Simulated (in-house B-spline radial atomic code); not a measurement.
Checks on a self-consistent run for the seaborgium ion Sg³⁺, [Rn] 5f13 6d3 6g1. Level of theory: Dirac-Hartree-Fock, average of configuration, Fermi nucleus of rms radius 5.96664 fm; calculated with a B-spline radial code for spherical atoms.

| orbital | q | ε (Eh) | <1/r> | <r²> | small-component weight |
| --- | --- | --- | --- | --- | --- |
| 1s1/2 | 2 | -6105.55782 | 162.551 | 0.000170397 | 0.17901 |
| 2s1/2 | 2 | -1217.58929 | 42.6794 | 0.00244483 | 0.043541 |
| 2p1/2 | 2 | -1180.13462 | 42.8604 | 0.00161818 | 0.043921 |
| 2p3/2 | 4 | -886.98896 | 26.9009 | 0.00276679 | 0.034522 |
| 3s1/2 | 2 | -325.84295 | 15.1737 | 0.0159903 | 0.015228 |
| 3p1/2 | 2 | -308.43338 | 15.1235 | 0.0141229 | 0.015242 |
| 3p3/2 | 4 | -237.90587 | 10.8918 | 0.0200792 | 0.012485 |
| 3d3/2 | 4 | -211.26460 | 10.772 | 0.0148334 | 0.01234 |
| 3d5/2 | 6 | -198.48700 | 10.0664 | 0.01637 | 0.01172 |
| 4s1/2 | 2 | -93.06492 | 6.47417 | 0.0722975 | 0.0057993 |
| 4p1/2 | 2 | -84.77915 | 6.37531 | 0.0708003 | 0.0057105 |
| 4p3/2 | 4 | -64.93677 | 4.966 | 0.0948411 | 0.0047081 |
| 4d3/2 | 4 | -52.05176 | 4.7882 | 0.09119 | 0.0044665 |
| 4d5/2 | 6 | -48.65198 | 4.53783 | 0.0983252 | 0.0042341 |
| 5s1/2 | 2 | -24.57400 | 2.9349 | 0.290648 | 0.0020526 |
| 5p1/2 | 2 | -20.95087 | 2.82524 | 0.306151 | 0.0019473 |
| 5p3/2 | 4 | -15.58615 | 2.295 | 0.406562 | 0.0015633 |
| 4f5/2 | 6 | -31.70950 | 4.30133 | 0.0864122 | 0.0038605 |
| 4f7/2 | 8 | -30.74578 | 4.20803 | 0.0896033 | 0.003764 |
| 5d3/2 | 4 | -10.22630 | 2.07994 | 0.476146 | 0.0013286 |
| 5d5/2 | 6 | -9.42233 | 1.97878 | 0.515019 | 0.0012406 |
| 6s1/2 | 2 | -5.43352 | 1.26902 | 1.30883 | 0.00055676 |
| 6p1/2 | 2 | -4.14270 | 1.16795 | 1.51999 | 0.00048433 |
| 6p3/2 | 4 | -3.07068 | 0.938447 | 2.14689 | 0.00034022 |
| 5f5/2 | 5.5714 | -3.20985 | 1.57093 | 0.804417 | 0.00082561 |
| 5f7/2 | 7.4286 | -3.06282 | 1.53004 | 0.845446 | 0.00079048 |
| 6d3/2 | 1.2 | -1.65850 | 0.713904 | 3.61813 | 0.00020037 |
| 6d5/2 | 1.8 | -1.58871 | 0.675987 | 3.95727 | 0.00018006 |
| 6g7/2 | 0.44444 | -0.22343 | 0.113299 | 133.627 | 6.167e-06 |
| 6g9/2 | 0.55556 | -0.22350 | 0.113423 | 133.477 | 6.1816e-06 |

Electron-electron repulsion V_ee = 14029.4428 hartree.

(1) What total energy follows from the eigenvalues?

(2) Does the Dirac virial theorem hold?

(3) What diamagnetic shielding (Lamb formula) and susceptibility (Langevin formula) do the radii give?

Answers

(1) The eigenvalues count the repulsion twice, so E = Σqε - V_ee = -26690.431 - 14029.443 = -40719.874 hartree; the run printed -40719.874.

(2) For a point nucleus E = -2c²Σq·w, with w the small-component weight. Here Σq·w = 1.0815 and c = 137.0360, so the ratio E/(-2c²Σq·w) is 1.002495; the finite nucleus accounts for the departure from 1.

(3) σ = (α²/3)Σq<1/r> = 1034.67/(3·137.036²) = 18366 ppm, and χ = -0.79199×10⁻⁶·Σq<r²> = -143.4×10⁻⁶ cm³/mol with Σq<r²> = 181 bohr². Both are non-relativistic formulas without the paramagnetism of open shells; for so heavy an element the full relativistic shielding is larger by tens of per cent and can be twice as large.

Run time: the run behind this needed 3.8 s of wall time on one thread (processor not recorded).
